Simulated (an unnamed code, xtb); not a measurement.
**Relative energy of two isomers of C4H6FN2S+**

Structure X: `CSc1c[nH+]c(F)[nH]1`, a singlet. Structure Y: `Fc1c[nH+]cn1CS`, a singlet. Both are isolated ions in the gas phase, relaxed with r2SCAN-D4/def2-SVP; the shapes shown needn't be the lowest conformers.

X (Å):

```json
{"atom": "C", "x (Å)": "-1.0007", "y (Å)": "-1.9660", "z (Å)": "2.4444"}
{"atom": "C", "x (Å)": "-0.9851", "y (Å)": "0.0548", "z (Å)": "0.6421"}
{"atom": "C", "x (Å)": "0.1836", "y (Å)": "-0.3862", "z (Å)": "0.0612"}
{"atom": "C", "x (Å)": "-0.4565", "y (Å)": "1.4363", "z (Å)": "-1.0223"}
{"atom": "F", "x (Å)": "-0.4984", "y (Å)": "2.4149", "z (Å)": "-1.8550"}
{"atom": "N", "x (Å)": "0.4816", "y (Å)": "0.5024", "z (Å)": "-0.9742"}
{"atom": "N", "x (Å)": "-1.3585", "y (Å)": "1.2043", "z (Å)": "-0.0667"}
{"atom": "S", "x (Å)": "-1.9619", "y (Å)": "-0.5109", "z (Å)": "1.9555"}
{"atom": "H", "x (Å)": "0.0035", "y (Å)": "-1.6755", "z (Å)": "2.7848"}
{"atom": "H", "x (Å)": "-1.5529", "y (Å)": "-2.4009", "z (Å)": "3.2884"}
{"atom": "H", "x (Å)": "-0.9588", "y (Å)": "-2.7001", "z (Å)": "1.6271"}
{"atom": "H", "x (Å)": "0.8214", "y (Å)": "-1.2360", "z (Å)": "0.2842"}
{"atom": "H", "x (Å)": "1.2850", "y (Å)": "0.4555", "z (Å)": "-1.6005"}
{"atom": "H", "x (Å)": "-2.1827", "y (Å)": "1.7800", "z (Å)": "0.1079"}
```

Y (Å):

```json
{"atom": "C", "x (Å)": "1.6767", "y (Å)": "0.0757", "z (Å)": "0.5650"}
{"atom": "C", "x (Å)": "0.8270", "y (Å)": "0.8188", "z (Å)": "1.3380"}
{"atom": "C", "x (Å)": "-0.3675", "y (Å)": "-0.5136", "z (Å)": "-0.0038"}
{"atom": "C", "x (Å)": "1.5136", "y (Å)": "-1.7296", "z (Å)": "-1.2107"}
{"atom": "F", "x (Å)": "2.9730", "y (Å)": "0.0410", "z (Å)": "0.5088"}
{"atom": "N", "x (Å)": "-0.4356", "y (Å)": "0.4185", "z (Å)": "0.9501"}
{"atom": "N", "x (Å)": "0.9303", "y (Å)": "-0.7413", "z (Å)": "-0.2613"}
{"atom": "S", "x (Å)": "0.3500", "y (Å)": "-2.3645", "z (Å)": "-2.4243"}
{"atom": "H", "x (Å)": "1.0194", "y (Å)": "1.5723", "z (Å)": "2.0979"}
{"atom": "H", "x (Å)": "-1.3068", "y (Å)": "0.7841", "z (Å)": "1.3320"}
{"atom": "H", "x (Å)": "-1.1989", "y (Å)": "-1.0083", "z (Å)": "-0.5044"}
{"atom": "H", "x (Å)": "1.8664", "y (Å)": "-2.5890", "z (Å)": "-0.6197"}
{"atom": "H", "x (Å)": "2.3859", "y (Å)": "-1.2510", "z (Å)": "-1.6769"}
{"atom": "H", "x (Å)": "0.4359", "y (Å)": "-1.3174", "z (Å)": "-3.2783"}
```

Q: Estimate which is lower in electronic energy at CCSD(T)/def2-SVP + ΔMP2/def2-TZVPP, and by roughly how much.

A: Not settled: CCSD(T)/def2-SVP + ΔMP2/def2-TZVPP gives E(Y) − E(X) = +0.101 eV, but this leans on the basis-set step: CCSD(T) alone gives −0.014 eV.

The same difference at several levels:

```tsv
level	geometry	E(Y) − E(X) (eV)	departure from the last row (eV)	job, with rough time for the two
r2SCAN-D4/def2-SVP	r2SCAN-D4/def2-SVP	+0.140	+0.040	optimisation, 1.8 min
HF/def2-SVP	r2SCAN-D4/def2-SVP	−0.006	−0.107	part of the CCSD(T) run
MP2/def2-SVP	r2SCAN-D4/def2-SVP	+0.039	−0.062	part of the CCSD(T) run
CCSD(T)/def2-SVP	r2SCAN-D4/def2-SVP	−0.014	−0.115	single point
CCSD(T)/def2-SVP + ΔMP2/def2-TZVPP	r2SCAN-D4/def2-SVP	+0.101		single point, 96 s
```

As drawn, Y has 1 C–N, 1 S–H in place of 1 C–S, 1 N–H.

HF/def2-SVP, CCSD(T)/def2-SVP find them nearly level. The largest departure from CCSD(T)/def2-SVP + ΔMP2/def2-TZVPP is that of CCSD(T)/def2-SVP, 0.115 eV. Levels run at GFN2-xTB geometries aren't shown. The last row adds to CCSD(T) the change of the MP2 difference between the two basis sets, here +0.115 eV.

With thermal terms from frequencies at re-optimised GFN2-xTB minima (ideal gas, soft modes damped towards free rotors, one conformer each, 298.15 K, 1 atm): the zero-point term adds −0.052 eV; ΔH is +0.043 and ΔG +0.052 eV.

The correlated steps freeze 12 core orbitals. Programs: unnamed code, xtb 6.7.1; the last row on 4 threads of Arm Neoverse V1 on a shared host.

Wall time of the runs with 14 atoms in the input: unnamed code (10 runs), 0.22 to 95 s each. They ran on 4 threads of Arm Neoverse V1. Each time covers all that its run computed. The machines were shared, and the unnamed code was a development build.
